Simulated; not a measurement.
Results of a calculation; reference values are marked as such.
All-electron atom: Pu I in [Xe] 4f14 5d10 5f6 6s1 6p6 7s2 7p1 (not the ground configuration). Code: a radial shooting solver on a logarithmic mesh with Libxc functionals. Model: scalar-relativistic Kohn-Sham, LDA (Slater exchange, Perdew-Wang correlation), spin-polarised, spherical densities, finite nucleus; open shells are filled with parallel spins first (spin-orbit coupling, left out, can overturn this in heavy ions); Fermi nuclear charge, rms radius 5.8948 fm.

Unscreened Slater integrals over Kohn-Sham orbitals (eV). They are taken over the spin-up orbitals.

integral,value
"F0(7p,7p)",4.6443
"F2(7p,7p)",2.5155
"F0(7p,7s)",5.3304
"G1(7p,7s)",2.8366
"F0(7p,5f)",6.0110
"F2(7p,5f)",0.93839
"G2(7p,5f)",0.23104
"G4(7p,5f)",0.20621
"F0(7p,6p)",5.9111
"F2(7p,6p)",1.2501
"G0(7p,6p)",0.19995
"G2(7p,6p)",0.27481
"F0(7s,7s)",6.6625
"F0(7s,5f)",8.4063
"G3(7s,5f)",0.54553
"F0(7s,6p)",8.1796
"G1(7s,6p)",0.79778
"F0(5f,5f)",18.861
"F2(5f,5f)",9.2824
"F4(5f,5f)",6.0170
"F6(5f,5f)",4.4000
"F0(5f,6p)",15.722
"F2(5f,6p)",7.1800
"G2(5f,6p)",5.0239
"G4(5f,6p)",3.6669
"F0(6p,6p)",14.212
"F2(6p,6p)",7.7655

Derived for the open shells (J is the average intra-shell exchange parameter used in DFT+U). 5f: F4/F2 = 0.648, F6/F2 = 0.474, J = (286 F2 + 195 F4 + 250 F6)/6435 = 0.7658 eV. 7p: J = F2/5 = 0.5031 eV.

The run behind this needed 0.44 s (wall time) on one thread of Arm Neoverse N1. The host was shared with other jobs, which can slow a run.
